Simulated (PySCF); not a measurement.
CH₇FOSi₂, SMILES O[Si@@H](F)C[SiH3].

Geometry optimised at PBE-D3(BJ)/def2-SVP. The structure was generated by enumeration; whether it is a known compound was not checked. Other conformers were not sampled.

Two levels are set side by side: TDA-PBE/def2-SVPD (PySCF) and TDA-PBE0/def2-SVPD (PySCF). Vertical, same geometry. The lowest singlet is HOMO→LUMO 99 % with PBE and HOMO→LUMO 89 % with the other functional; states are paired by order. Differences are taken from unrounded values.

```tsv
quantity	TDA-PBE0
lowest singlet excitation (eV)	7.78
lowest triplet excitation (TDA) (eV)	7.45
first bright state (f over 0.05) (eV)	8.23
its oscillator strength	0.05
```

**Question.** What does TDA-PBE give, and how far is it from TDA-PBE0? (An estimate is asked for; the answer gives what the named calculation found.)

**Answer.** 
| quantity | TDA-PBE | TDA-PBE minus TDA-PBE0 |
|---|---|---|
| lowest singlet excitation (eV) | 6.86 | -0.93 |
| lowest triplet excitation (TDA) (eV) | 6.67 | -0.78 |
| first bright state (f over 0.05) (eV) | 7.48 | -0.75 |
| its oscillator strength | 0.05 | 0.00 |

A lower first singlet is the usual sign of a functional without exact exchange. Differences between two approximate levels are no errors against the true value.

Rough cost on one machine, each run with all the roots and properties that it gave: TDA-PBE0 against TDA-PBE about 2 times.
